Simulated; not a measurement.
`C[Si](C)(C)[Si](C)(C)[Si](C)(C)[Si](C)(C)[Si](C)(C)[Si](C)(C)C` with charge -1. Total charge -1; doublet. Geometry PBE-D4/def2-SVP, that of the neutral singlet; atoms count from 1.

```xyz
62

C    -5.099    1.701   -1.832
Si   -4.204    0.297   -0.909
C    -4.070    0.763    0.928
C    -5.230   -1.295   -1.079
Si   -2.080    0.004   -1.892
C    -2.347   -0.681   -3.658
C    -1.219    1.703   -2.029
Si   -0.751   -1.543   -0.701
C     0.393   -2.453   -1.934
C    -1.882   -2.859    0.104
Si    0.578   -0.600    1.011
C    -0.480    0.424    2.227
C     1.299   -2.092    1.970
Si    2.342    0.786    0.257
C     1.773    2.609    0.217
C     2.977    0.298   -1.476
Si    4.127    0.669    1.797
C     3.484    1.022    3.553
C     5.415    1.996    1.342
C     4.976   -1.031    1.757
H    -4.539    2.656   -1.750
H    -6.115    1.866   -1.416
H    -5.208    1.465   -2.911
H    -5.078    0.924    1.365
H    -3.569   -0.035    1.514
H    -3.487    1.696    1.069
H    -5.333   -1.592   -2.143
H    -6.252   -1.148   -0.669
H    -4.762   -2.139   -0.534
H    -2.977    0.007   -4.261
H    -2.852   -1.668   -3.632
H    -1.379   -0.809   -4.186
H    -1.814    2.392   -2.666
H    -0.207    1.613   -2.475
H    -1.111    2.172   -1.030
H     1.044   -3.183   -1.408
H    -0.210   -3.011   -2.681
H     1.048   -1.747   -2.482
H    -1.277   -3.643    0.606
H    -2.552   -2.407    0.864
H    -2.518   -3.357   -0.657
H    -0.958    1.286    1.718
H    -1.285   -0.192    2.678
H     0.149    0.821    3.051
H     1.951   -2.712    1.321
H     0.483   -2.741    2.351
H     1.901   -1.759    2.840
H     1.395    2.929    1.210
H     2.623    3.271   -0.052
H     0.967    2.773   -0.526
H     3.297   -0.763   -1.505
H     3.845    0.926   -1.766
H     2.187    0.436   -2.244
H     2.988    2.013    3.605
H     2.747    0.259    3.878
H     4.317    1.022    4.289
H     4.973    3.013    1.372
H     5.815    1.830    0.321
H     6.272    1.977    2.049
H     5.839   -1.055    2.456
H     5.360   -1.259    0.741
H     4.280   -1.844    2.046
```

Single mean-field runs in def2-TZVP are fitted with def2-universal-jkfit. The highest occupied level of the charge -1 doublet lies above zero (up to 1.97 eV). By energy differences it is unbound by 0.88 eV (vertical, against the charge 0 singlet, at PBE0-D4/def2-TZVP) and held by the finite basis.

**Question.** Estimate the Mulliken populations of the heavy atoms from the PBE0/def2-TZVP orbitals of the program.

**Answer.** 
| atom | charge (e) | spin (α − β) |
| --- | --- | --- |
| C1 | -0.48 | -0.03 |
| Si2 | 0.25 | 0.07 |
| C3 | -0.44 | -0.03 |
| C4 | -0.50 | 0.00 |
| Si5 | 0.10 | 0.14 |
| C6 | -0.42 | -0.09 |
| C7 | -0.44 | -0.05 |
| Si8 | -0.06 | 0.42 |
| C9 | -0.37 | -0.13 |
| C10 | -0.42 | -0.08 |
| Si11 | 0.13 | 0.15 |
| C12 | -0.42 | -0.06 |
| C13 | -0.50 | -0.02 |
| Si14 | 0.09 | 0.23 |
| C15 | -0.50 | -0.02 |
| C16 | -0.33 | -0.16 |
| Si17 | 0.20 | 0.12 |
| C18 | -0.46 | -0.03 |
| C19 | -0.46 | -0.05 |
| C20 | -0.49 | -0.01 |
Mulliken values depend strongly on the basis.

**Question.** Where does the spin sit?

**Answer.** Summed by element: C -0.75, Si 1.14, H 0.61, of 1 unpaired in all. Largest on single atoms: Si8 0.42, Si14 0.23, C16 -0.16.

**Question.** And the Mayer bond orders between heavy atoms (over 0.3)?

**Answer.** C1–Si2 0.93 (1.90 Å); Si2–C3 0.96 (1.90 Å); Si2–C4 0.95 (1.90 Å); Si2–Si5 1.00 (2.36 Å); Si5–C6 0.83 (1.91 Å); Si5–C7 0.92 (1.91 Å); Si5–Si8 1.11 (2.36 Å); Si8–C9 0.77 (1.91 Å); Si8–C10 0.77 (1.91 Å); Si8–Si11 1.12 (2.36 Å); Si11–C12 0.88 (1.91 Å); Si11–C13 0.88 (1.91 Å); Si11–Si14 1.05 (2.37 Å); Si14–C15 0.91 (1.91 Å); Si14–C16 0.81 (1.91 Å); Si14–Si17 1.04 (2.36 Å); Si17–C18 0.94 (1.90 Å); Si17–C19 0.90 (1.90 Å); Si17–C20 0.94 (1.90 Å).
